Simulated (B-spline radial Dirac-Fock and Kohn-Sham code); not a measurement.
## U: L2-M45M45 lines in intermediate coupling

System: the U atom in the configuration [Rn] 5f3 6d1 7s2.

These are calculated numbers from a radial atomic solver; the model is Dirac-Fock energy differences between relaxed states, corrected for Breit and QED terms. The two-hole levels come from diagonalising the Coulomb interaction among the jj configurations; intensities are independent-particle Coulomb rates. Kinetic energies are from the vacuum level. Correlation and solid-state effects are left out. Open outer shells are spectators and are not coupled to the holes.

| kinetic energy (eV) | J | leading jj holes (weight) | leading LS term (weight) | intensity (%) |
| --- | --- | --- | --- | --- |
| 13356.6 | 0 | M4M4 (1.00) | ³P0 (0.55) | 1.9 |
| 13387.1 | 2 | M4M4 (1.00) | ³F2 (0.64) | 17.5 |
| 13551.8 | 4 | M4M5 (1.00) | ¹G4 (0.84) | 67.6 |
| 13553.0 | 1 | M4M5 (1.00) | ³P1 (1.00) | 1.0 |
| 13558.8 | 2 | M4M5 (1.00) | ³P2 (0.51) | 1.3 |
| 13571.2 | 3 | M4M5 (1.00) | ³F3 (1.00) | 8.3 |
| 13708.0 | 0 | M5M5 (1.00) | ¹S0 (0.55) | 0.2 |
| 13733.9 | 2 | M5M5 (1.00) | ¹D2 (0.49) | 1.6 |
| 13744.8 | 4 | M5M5 (1.00) | ³F4 (0.84) | 0.6 |

The strongest line, by its leading LS label ¹G4, lies at 13551.8 eV. The mean weight of the leading component is 1.00 in jj and 0.71 in LS coupling, so jj labels describe these levels better.
